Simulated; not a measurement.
Ionisation ladder of radium, from Ra I to Ra XXII. Each ion is in the ground configuration listed by NIST, and IE = E(next ion) - E(this ion). Calculated with a radial shooting solver on a logarithmic mesh with Libxc functionals: scalar-relativistic Kohn-Sham, exchange-only LDA, spin-polarised, spherical densities, point nucleus; open shells are filled with parallel spins first (spin-orbit coupling, left out, can overturn this in heavy ions).

species            configuration  IE, Delta-SCF (eV)  -e(HOMO) (eV)     HOMO
Ra I                    [Rn] 7s2                   ?          2.642       7s
Ra II                   [Rn] 7s1                   ?          7.575    7s up
Ra III                      [Rn]              32.356         27.448       6p
Ra IV                   [Hg] 6p5                   ?         37.376  6p down
Ra V                    [Hg] 6p4              52.828         47.662  6p down
Ra VI                   [Hg] 6p3              67.187         61.487    6p up
Ra VII                  [Hg] 6p2              78.827         73.011    6p up
Ra VIII                 [Hg] 6p1              90.594         84.757    6p up
Ra IX                       [Hg]              126.83         120.02       6s
Ra X          [Xe] 4f14 5d10 6s1              142.49         135.50    6s up
Ra XI             [Xe] 4f14 5d10                   ?         195.66       5d
Ra XII             [Xe] 4f14 5d9              228.84         217.74  5d down
Ra XIII            [Xe] 4f14 5d8              251.56         240.27  5d down
Ra XIV             [Xe] 4f14 5d7              274.66         263.20  5d down
Ra XV              [Xe] 4f14 5d6              298.06         286.48  5d down
Ra XVI             [Xe] 4f14 5d5              328.96         316.81    5d up
Ra XVII            [Xe] 4f14 5d4              353.86         341.54    5d up
Ra XVIII           [Xe] 4f14 5d3              379.11         366.63    5d up
Ra XIX             [Xe] 4f14 5d2              404.68         392.07    5d up
Ra XX              [Xe] 4f14 5d1              430.50         417.79    5d up
Ra XXI                 [Xe] 4f14              562.92         548.90       5p
Ra XXII   [Kr] 4d10 4f14 5s2 5p5              591.80         577.79  5p down

Estimate the withheld Delta-SCF values.

Answer. Ra I: 4.508 eV (NIST 5.278); Ra II: 9.817 eV (NIST 10.147); Ra IV: 42.473 eV (NIST 41); Ra XI: 206.55 eV (NIST 205).

Cost: 23 timed runs behind this took 0.26 to 0.57 s of wall time each (median 0.29 s), on one thread (processor not recorded).
